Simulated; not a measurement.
Molecule: C$_{2}$H$_{9}$OSi$_{2}$ (charge 0, doublet). It need not be the lowest isomer of its formula. 
Geometry from a B3LYP-D3(BJ)/def2-TZVP optimisation:
SMILES: O([SiH2][CH2])[SiH2]C
```xyz
14

C      2.7245     0.8325     0.2622
Si     1.5882    -0.5895     0.0418
O      0.0474    -0.0382     0.0129
Si    -1.5480    -0.3890    -0.1437
C     -2.5288     1.1905    -0.0437
H      3.8018     0.7139     0.3106
H      2.3723     1.8536     0.3542
H      1.7514    -1.5646     1.1519
H      1.8886    -1.3061    -1.2256
H     -1.7749    -1.0611    -1.4476
H     -1.9518    -1.3215     0.9383
H     -2.2399     1.8794    -0.8398
H     -2.3677     1.6889     0.9141
H     -3.5973     0.9849    -0.1439
```
Charge 0, spin multiplicity 2.

Total electronic energies in hartree. Correlated levels leave the core frozen unless marked. UHF or UKS for open shells. Spin-orbit coupling is left out. Non-relativistic. CBS marks a two-point X^-3 extrapolation of the correlation energy; Hartree-Fock from the larger set. The bracket is a focal-point correction in the basis named.

| level | program | energy (Eh) |
|---|---|---|
| HF/6-31G | unnamed code | -733.56071 |
| HF/cc-pV(T+d)Z | unnamed code | -733.87365 |
| PBE-D3(BJ)/def2-TZVPD | unnamed code + dftd3 | -735.45883 |
| r2SCAN-D4/def2-TZVPD | unnamed code + dftd4 | -735.82573 |
| B3LYP-D4/def2-TZVPD | unnamed code + dftd4 | -736.03205 |
| PBE0-D3(BJ)/def2-TZVP | unnamed code + dftd3 | -735.53867 |
| PBE-QIDH/def2-TZVPD | unnamed code | -735.33682 |
| MP2/cc-pVTZ | unnamed code | -734.66436 |
| RI-MP2/CBS(cc-pV(T+d)Z,cc-pV(Q+d)Z) | unnamed code | -734.7946 |
| SCS-MP2/cc-pVTZ | unnamed code | -734.67751 |
| CCSD/STO-3G | unnamed code | -725.37937 |
| CCSD/cc-pVTZ | unnamed code | -734.72804 |
| CCSD(T)/STO-3G | unnamed code | -725.38360 |
| RI-MP2/CBS(cc-pV(T+d)Z,cc-pV(Q+d)Z)+[CCSD(T)-MP2]/cc-pV(T+d)Z | unnamed code | -734.8881 |
| CCSD(T)/CBS(cc-pV(T+d)Z,cc-pV(Q+d)Z) | unnamed code | -734.8796 |

Totals of different functionals don't rank their quality; only differences between species are comparable.
